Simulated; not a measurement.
A nudged elastic band was laid between two geometries of ClGe₂H₅ (8 atoms, charge 0, multiplicity 1).

These are results of RKS BHLYP-D4/def2-SVP, not measurements.

```yaml
movable_images: 7
climbing_image: yes
spring: 5.0 eV/Å²
optimiser: quadratic models (default)
start_path: through a guess of the saddle point
force_threshold: 0.05 eV/Å
iteration_limit: 60
end_points: relaxed
```

First end point:

```xyz
8
Properties=species:S:1:pos:R:3
Ge 0.426 0.073 -0.006
Ge 1.100 -0.017 2.323
H -0.129 -0.305 3.186
H 2.128 -1.134 2.504
H 1.720 1.319 2.746
H 1.602 0.150 -0.982
H -0.580 1.183 -0.313
Cl -0.585 -1.816 -0.395
```

Last end point:

```xyz
8
Properties=species:S:1:pos:R:3
Ge -0.355 0.295 -0.770
Ge 1.146 0.146 2.239
H 0.042 -0.422 3.121
H 2.052 -0.928 1.663
H 1.944 1.230 2.965
H 0.417 0.887 1.065
H 1.161 0.030 -1.162
Cl -0.724 -1.785 -0.058
```

Task: Which bonds break or form, and what moves?

Result: Bonds broken: Ge1–Ge2, Ge1–H6. Bonds formed: Ge2–H6. ClGe2H5 becomes ClGeH + GeH4.

Task: What energy profile does the band end with?

Result: It converged. The highest image is number 3 of 0 to 8, 48.7 kcal/mol above the first end and 21.2 kcal/mol above the last; the last end lies 27.5 kcal/mol above the first. A vibrational analysis at the climbing image gives one clearly imaginary mode, 573i cm⁻¹: a first-order saddle point. The orbitals stay closed-shell, which can raise the energy where a bond breaks towards radicals; this wasn't checked here.

| image | path coordinate (Å) | energy (kcal/mol) | Ge1–Ge2 (Å) | Ge1–H6 (Å) | Ge2–H6 (Å) |
| --- | --- | --- | --- | --- | --- |
| 0 | 0.00 | 0.0 | 2.43 | 1.53 | 3.35 |
| 1 | 0.75 | 3.4 | 2.42 | 1.52 | 3.02 |
| 2 | 1.49 | 22.5 | 2.40 | 1.53 | 2.45 |
| 3 | 2.24 | 48.7 | 2.51 | 1.72 | 1.90 |
| 4 | 2.94 | 34.2 | 3.00 | 2.02 | 1.58 |
| 5 | 3.63 | 29.9 | 3.39 | 2.16 | 1.55 |
| 6 | 4.33 | 28.8 | 3.45 | 2.16 | 1.55 |
| 7 | 5.03 | 27.9 | 3.44 | 2.13 | 1.56 |
| 8 | 5.73 | 27.5 | 3.37 | 2.08 | 1.57 |

Task: What is the geometry of the highest image?

Result: 
```xyz
8
Properties=species:S:1:pos:R:3:forces:R:3
Ge -0.377 0.165 0.250 0.03 0.02 0.00
Ge 1.173 -0.036 2.218 0.00 0.00 0.01
H 0.228 -0.468 3.345 -0.01 -0.01 0.00
H 2.317 -1.049 2.150 0.00 0.00 0.00
H 1.652 1.399 2.407 0.00 0.00 0.01
H 1.337 0.034 0.329 0.00 0.00 -0.01
H -0.004 1.168 -0.861 -0.01 0.00 0.00
Cl -0.644 -1.760 -0.775 -0.01 -0.01 0.00
```

Task: What are the harmonic wavenumbers there?

Result: 573i, 73, 120, 260, 407, 477, 614, 705, 771, 833, 890, 923, 994, 1513, 2129, 2176, 2217, 2244 cm⁻¹.

The run took 7.5 min on 2 threads of Arm Neoverse V1, with other jobs on the host, peak memory 0.28 GiB.
